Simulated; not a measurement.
Dispersion coefficients C6 (hartree bohr^6) between ground-configuration atoms and ions, from the Casimir-Polder integral (3/pi) of alpha_A(iw) alpha_B(iw). All-electron calculation, scalar-relativistic Kohn-Sham, LDA (Slater exchange, Perdew-Wang correlation), spin-polarised, spherical densities, finite nucleus; open shells are filled with parallel spins first (spin-orbit coupling, left out, can overturn this in heavy ions); Fermi nuclear charge, rms radius of each element as measured or else 0.836 A^(1/3) + 0.57 fm. Program: a radial shooting solver on a logarithmic mesh with Libxc functionals. Response by self-consistent Sternheimer equations with the Hartree and adiabatic LDA kernel, the relativistic mass of each level held fixed and spin-orbit coupling left out.

\begin{tabular}{lrrrrrrrrr}
C6 & Cu & Zn+ & Ga2+ & Ge3+ & As4+ & Se5+ & Br6+ & Kr7+ & Rb8+ \\ \hline
Cu & 249.7 &  &  &  &  &  &  &  &  \\
Zn+ & 126.7 & 66.97 &  &  &  &  &  &  &  \\
Ga2+ & 78.52 & 42.53 & 27.40 &  &  &  &  &  &  \\
Ge3+ & 53.72 & 29.60 & 19.27 & 13.65 &  &  &  &  &  \\
As4+ & 39.04 & 21.80 & 14.31 & 10.20 & 7.660 &  &  &  &  \\
Se5+ & 29.57 & 16.69 & 11.03 & 7.906 & 5.960 & 4.653 &  &  &  \\
Br6+ & 23.09 & 13.15 & 8.746 & 6.294 & 4.761 & 3.728 & 2.995 &  &  \\
Kr7+ & 18.45 & 10.60 & 7.081 & 5.115 & 3.881 & 3.047 & 2.453 & 2.014 &  \\
Rb8+ & 15.02 & 8.687 & 5.832 & 4.227 & 3.216 & 2.531 & 2.042 & 1.679 & 1.402 \\
\end{tabular}

Static polarisabilities (bohr^3): Cu ([Ar] 3d10 4s1) 39.11, Zn+ ([Ar] 3d10 4s1) 16.03, Ga2+ ([Ar] 3d10 4s1) 8.893, Ge3+ ([Ar] 3d10 4s1) 5.645, As4+ ([Ar] 3d10 4s1) 3.879, Se5+ ([Ar] 3d10 4s1) 2.810, Br6+ ([Ar] 3d10 4s1) 2.114, Kr7+ ([Ar] 3d10 4s1) 1.637, Rb8+ ([Ar] 3d10 4s1) 1.297. The combination rule 2 Ca Cb / ((alpha_b/alpha_a) Ca + (alpha_a/alpha_b) Cb) gives 1.678 for Rb8+-Kr7+, against 1.679 from the integral.

Timing: 9 timed runs behind this needed 0.74 to 4.2 s of wall time each (median 0.76 s), on one thread (processor not recorded).
